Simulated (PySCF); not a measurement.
Al(Me)(OH)2(OH2) (CH₇AlO₃), SMILES O.[OH][Al]([CH3])[OH] (of its parts, which are bonded in the computed structure), neutral, multiplicity 1.

Geometry optimised at PBE-D3(BJ)/def2-SVP. The values are those of a single conformer.

Method: PBE-D3(BJ)/def2-SVP (PySCF 2.14.0).

Frequencies are harmonic and unscaled.

| mode | ν (cm⁻¹) | IR (km/mol) | moving atoms (share of kinetic energy) |
|---|---|---|---|
| 1 | 73 | 21.3 | O 58 %, H 31 % |
| 2 | 77 | 0.9 | H 96 % |
| 3 | 127 | 35.8 | O 49 %, H 39 %, C 8 % |
| 4 | 159 | 32.4 | H 39 %, O 33 %, Al 14 %, C 14 % |
| 5 | 185 | 19.3 | H 47 %, O 24 %, C 15 %, Al 14 % |
| 6 | 214 | 58.2 | H 61 %, O 32 % |
| 7 | 252 | 81.6 | O 57 %, H 22 %, Al 13 %, C 8 % |
| 8 | 290 | 5.5 | H 59 %, O 29 %, Al 11 % |
| 9 | 401 | 46.2 | O 54 %, Al 32 %, H 10 % |
| 10 | 457 | 70.8 | H 92 % |
| 11 | 555 | 47.9 | H 37 %, C 30 %, O 29 % |
| 12 | 585 | 135.2 | H 73 %, C 15 %, O 9 % |
| 13 | 601 | 124.0 | H 80 %, O 18 % |
| 14 | 645 | 72.4 | H 74 %, C 18 % |
| 15 | 662 | 8.0 | H 68 %, O 17 %, Al 9 % |
| 16 | 672 | 183.6 | H 62 %, O 25 %, C 10 % |
| 17 | 748 | 129.8 | O 43 %, Al 29 %, H 23 % |
| 18 | 813 | 230.7 | Al 38 %, O 30 %, H 29 % |
| 19 | 894 | 199.8 | H 64 %, Al 23 %, O 12 % |
| 20 | 1169 | 26.1 | H 78 %, C 21 % |
| 21 | 1382 | 0.8 | H 95 % |
| 22 | 1383 | 0.6 | H 96 % |
| 23 | 1581 | 50.3 | H 94 % |
| 24 | 2964 | 5.4 | H 97 % |
| 25 | 3056 | 9.5 | H 91 %, C 9 % |
| 26 | 3064 | 9.5 | H 91 %, C 9 % |
| 27 | 3316 | 219.4 | H 95 % |
| 28 | 3630 | 105.5 | H 94 % |
| 29 | 3822 | 43.7 | H 94 % |
| 30 | 3830 | 56.1 | H 94 % |
